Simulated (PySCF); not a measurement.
Isomers of C5H12N2, one GFN2-xTB conformer each. Single-point energies are computed at PBE0/pcSseg-1 (PySCF, gas phase, no added dispersion term), electronic only.

Task: Rank them by PBE0/pcSseg-1 energy, lowest first (kJ/mol).
A. `[NH2:1][N:2]1[CH2:3][CH2:4][CH2:5][CH2:6][CH2:7]1` with H–N1–N2–C3 -164° and 77°, N1–N2–C3–C4 172°, N2–C3–C4–C5 59°, C3–C4–C5–C6 -56°, C4–C5–C6–C7 56° (1-aminopiperidine)
B. `[NH2:1][CH2:2][C@@H:3]([NH2:4])[CH:5]1[CH2:6][CH2:7]1` with H–N1–C2–C3 -54° and 63°, N1–C2–C3–N4 57°, C2–C3–N4–H 64° and -178°, C2–C3–C5–C6 157°

Result: A (0.0), B (13.9).

As drawn, the lower has an N–N linkage, which the higher lacks; the higher has a three-membered ring, which the lower lacks. GFN2-xTB itself gives, in the same order: 0.0, 69.8. Both levels put the same isomer lowest.

Task: Which frontier levels, dipoles and rotational constants go with these structures?

Result: 
```csv
SMILES,"HOMO (eV, PBE0/pcSseg-1)",LUMO (eV),dipole (D),"A, B, C (MHz)"
NN1CCCCC1,-6.29,1.50,1.57,"4558, 2332, 1696"
NC[C@@H](N)C1CC1,-6.45,1.46,2.26,"5042, 1585, 1318"
```

Run times: of two timed runs behind this (PBE0/pcSseg-1 NMR shielding; inputs of 19 atoms), the shorter took 19 s of wall time and the longer 89 s, on one thread of Arm Neoverse V2 or Intel Xeon at 2.5 GHz. The hosts were shared, so the times are rough.
